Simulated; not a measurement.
`C[CH]([SiH3])[SnH3]` + `[NH2][Cd][OH]` → `[NH2][Cd][O][SiH3]` + `C[CH2][SnH3]`  (ligand exchange at the Si–C bond)

Isolated molecules relaxed with PBE0-D4/def2-TZVP; ΔE leaves out vibrations. CCSD(T)/CBS adds triple-zeta CCSD(T) − MP2 to the extrapolated MP2 energy (def2 sets, frozen cores). DFT in def2-TZVPP. Elements past krypton have def2 core potentials. For Cd, Sn outer-core shells are correlated without core-valence functions, which leaves a few kJ/mol of doubt a bond. Each species was taken in one conformer, which may not be the lowest.

CCSD(T)/CBS gives -105.9 kJ/mol.

(1) Another level gave -107.7 kJ/mol. Which?
A. PBE-D4/def2-TZVPP
B. B2PLYP/def2-TZVPP
C. r2SCAN-D4/def2-TZVPP
D. CCSD(T)/def2-TZVPP

Largest T1 diagnostic among the species: 0.016.

Results:

(1) C. r2SCAN-D4 -107.7, PBE-D4 -92.7, B2PLYP -117.7, CCSD(T)/def2-TZVPP -112.1 kJ/mol.

The D4 term adds +8.2 kJ/mol with B3LYP and +4.6 kJ/mol with PBE0; it sums over pairs of atoms, weighted by their polarisabilities, and B3LYP, whose exchange is more repulsive, gets the larger term. In def2-TZVPP, CCSD(T) changes the Hartree–Fock value by +34.5 kJ/mol (the triples alone add +5.0 kJ/mol) and MP2 changes it by +36.4 kJ/mol.

B3LYP here is the variant with VWN-RPA as its local correlation; programs differ in this.

CCSD(T)/CBS has its own doubt, a few kJ/mol and more with outer-core shells, so smaller differences from it don't rank the levels.

Wall times of runs on species here (6 to 14 atoms): PBE-D4/def2-TZVPP single point (4 runs), 1.4 to 3.8 s each on 2 to 4 threads, plus one NVIDIA H100 GPU for one of the runs; PBE0-D4/def2-TZVP vibrational analysis (3 runs), 39 s to 1.7 min each on 2 to 4 threads. They ran on various AMD EPYC, Arm Neoverse and Intel Xeon processors. The hosts and some GPUs were shared, and the program was a development build.
